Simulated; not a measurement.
`[NH2][GeH2][CH]=S` + `OBF` → `[NH2][GeH2][O]BF` + `C=S`  (ligand exchange at a Ge–C bond)

Calculated with an electronic-structure code (gas phase, PBE0-D4/def2-TZVP geometries, no zero-point term in ΔE). CCSD(T)/CBS is the MP2 limit (def2-TZVPP, def2-QZVPP) plus CCSD(T) − MP2 in def2-TZVPP, frozen cores. This one scheme is used for every species. DFT in def2-TZVPP. For Ge outer-core shells are correlated without core-valence functions, which leaves a few kJ/mol of doubt a bond. Scalar relativity is left out up to krypton. Each species was taken in one conformer, which may not be the lowest.

Is it downhill or uphill in electronic energy at CCSD(T)/CBS, and by how much? (An estimate is asked.)

The program gave: Downhill: ΔE = -0.56 eV.

What do these levels give: r2SCAN-D4, PBE0-D4, PBE, r2SCAN, HF/def2-TZVPP, HF/def2-QZVPP? (An estimate is asked.)

Computed: r2SCAN-D4 -0.56, PBE0-D4 -0.51, PBE -0.48, r2SCAN -0.56, HF/def2-TZVPP -0.76, HF/def2-QZVPP -0.77 eV.

Largest T1 diagnostic among the species: 0.016.

In def2-TZVPP, CCSD(T) changes the Hartree–Fock value by +0.16 eV (the triples alone add +0.02 eV) and MP2 changes it by +0.19 eV. From PBE to PBE0 (25 % exact exchange), in def2-TZVPP and without D4, ΔE moves by −0.04 eV.

Wall times of runs on species here (4 to 10 atoms): PBE0-D4/def2-TZVPP single point (4 runs), 0.6 to 2.6 s each; CCSD(T)/def2-TZVPP single point (4 runs), 1.8 s to 3.2 min each. They ran on 2 to 4 threads of Arm Neoverse V1 or Arm Neoverse V2 (where recorded). Some hosts were shared, and the program was a development build.
